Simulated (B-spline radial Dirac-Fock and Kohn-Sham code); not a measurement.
K emission of Pa⁷⁺

System: Pa⁷⁺, configuration [Xe] 4f14 5d10 6s2 6p4.

Method: one-electron (LDA, Dirac) transition rates at Dirac-Fock energies. Computed with a radial finite-basis atomic code.

```tsv
line	multipole	energy (eV)	rate (s⁻¹)	share (%)
K-L1	M1	91479.1	1.40e+14	0.106
Kα2	E1	92280.2	3.94e+16	29.8
Kα1	E1	95862.7	6.35e+16	48.1
K-M1	M1	107220.6	4.47e+13	0.0338
Kβ3	E1	107581.8	7.19e+15	5.44
Kβ1	E1	108412.2	1.42e+16	10.7
Kβ5''	E2	108982.5	2.49e+14	0.189
Kβ5'	E2	109149.6	2.87e+14	0.217
Kβ2''	E1	111364.3	1.79e+15	1.36
Kβ2'	E1	111581.6	3.64e+15	2.76
K-N4	E2	111842.0	7.27e+13	0.0550
K-N5	E2	111882.0	8.38e+13	0.0634
K-O2	E1	112347.8	4.29e+14	0.325
K-O3	E1	–	8.74e+14	0.662
K-P2	E1	112581.1	6.53e+13	0.0495
K-P3	E1	112592.5	1.37e+14	0.104
```

The listed lines hold 100.0 % of the radiative rate. A dash stands for an energy that rests on an unreliable hole state. The radiative width is 86.9 eV in the length form and 88.9 eV in the velocity form; the two differ because the transition energies are not eigenvalue differences of the potential that gave the orbitals. Kα2/Kα1 is 0.620 and Kβ/Kα is 0.283.
